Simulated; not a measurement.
C3H10FNO3W, SMILES `C[N]=[W]([OH])([F])([O]C)[O]C`, relaxed with RKS PBE0-D4/def2-TZVP from a PBE-D4/def2-SVP geometry. The force threshold is 0.005 eV/Å; the program also tests the step.

Charge 0, multiplicity 1. W takes the def2 core potential.

Start:

```xyz
19

C    -2.224   -1.280   -1.624
N    -1.394   -0.596   -0.699
W    -0.520    0.556    0.285
O    -0.603    2.439   -0.236
F    -1.908    1.120    1.496
O     0.334   -0.343    1.733
C     0.928   -1.613    1.865
O     1.103    0.573   -0.740
C     2.199    1.446   -0.610
H    -3.300   -1.129   -1.385
H    -2.023   -2.375   -1.608
H    -2.053   -0.917   -2.663
H    -1.322    2.934    0.202
H     0.190   -2.424    1.675
H     1.769   -1.729    1.143
H     1.326   -1.727    2.896
H     1.864    2.501   -0.742
H     2.960    1.207   -1.383
H     2.676    1.356    0.395
```

Q: How much energy does the relaxation release, and in how many steps? (Estimate.)

A: The calculation gave: 11.17 kJ/mol, in 28 steps, 1 of them rejected.

Q: Which bonds change most? (An estimate is asked.)

A: the program gave: W3–O8 from 1.920 to 1.894 Å; W3–O6 from 1.906 to 1.881 Å; N2–W3 from 1.750 to 1.725 Å; W3–O4 from 1.955 to 1.934 Å.

Q: Give the relaxed structure. (An estimate is asked.)

A: Computed: 
```xyz
19

C    -2.203   -1.282   -1.609
N    -1.409   -0.564   -0.686
W    -0.529    0.552    0.292
O    -0.625    2.421   -0.195
F    -1.882    1.090    1.529
O     0.317   -0.350    1.709
C     0.951   -1.598    1.796
O     1.065    0.577   -0.730
C     2.159    1.440   -0.586
H    -3.208   -0.853   -1.675
H    -2.294   -2.330   -1.307
H    -1.749   -1.249   -2.605
H    -1.317    2.919    0.247
H     0.233   -2.409    1.640
H     1.741   -1.678    1.042
H     1.393   -1.700    2.790
H     1.832    2.479   -0.699
H     2.900    1.208   -1.354
H     2.626    1.325    0.401
```

Wall times of runs on this molecule (19 atoms): PBE0-D4/def2-SVP single point, 4.5 s on 4 threads; PBE0-D4/def2-TZVP relaxation, 83 s on one NVIDIA H100 GPU, with 4 threads. The processor was AMD EPYC 7R13. The hosts and some GPUs were shared with other jobs. The program was a development build.
